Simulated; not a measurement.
Reactions of `NB[S][GeH3]`.

Calculated with an electronic-structure code (gas phase, PBE0-D4/def2-TZVP geometries, no zero-point term in ΔE). CBS: MP2 limit from def2 TZ/QZ plus the TZ coupled-cluster correction, frozen cores. This one scheme is used for every species. DFT in def2-TZVPP. For Ge outer-core shells are correlated without core-valence functions, which leaves a few kJ/mol of doubt a bond. Scalar relativity is left out up to krypton. Each species was taken in one conformer, which may not be the lowest.

```
                                             reaction  HF/CBS(def2) (eV)  PBE0-D4 (eV)  ωB97M-V (eV)  ωB97X-V (eV)
  `NB[S][GeH3]` + `OC(O)F` → `OC(F)[O][GeH3]` + `NBS`               0.04          0.21          0.10          0.08
                     `NB[S][GeH3]` → `NBS` + `[GeH2]`               1.93          2.30          2.13          2.27
  `NB[S][GeH3]` + silanol → `BN` + `O[SiH2][S][GeH3]`              -0.06         -0.09         -0.10         -0.08
`NB[S][GeH3]` + `BO[SiH3]` → `BO[SiH2][GeH3]` + `NBS`               0.49          0.27          0.34          0.33
     `NB[S][GeH3]` + `NC=O` → `NBNC=O` + `[SH][GeH3]`              -0.26         -0.06         -0.12         -0.11
         `NB[S][GeH3]` + `BC` → `CBBN` + `[SH][GeH3]`               0.95          0.92          0.95          0.93
```

Give the CCSD(T)/CBS values in the same order. (An estimate is asked.)

The calculation gave: 0.13, 2.22, -0.10, 0.33, -0.11, 0.96 eV.

Largest T1 diagnostic: 0.016, for `NC=O`.

Wall times of runs on species here (3 to 11 atoms): PBE0-D4/def2-TZVPP single point (15 runs), 0.3 to 5.5 s each; wB97X-V/def2-TZVPP single point (15 runs), 0.75 to 17 s each; PBE0-D4/def2-TZVP relaxation (15 runs), 1.9 to 46 s each; PBE0-D4/def2-TZVP vibrational analysis (12 runs), 3 s to 4.6 min each. They ran on 2 to 4 threads of various AMD EPYC, Arm Neoverse and Intel Xeon processors (where recorded). Some hosts were shared, so the times are rough. The program was a development build.
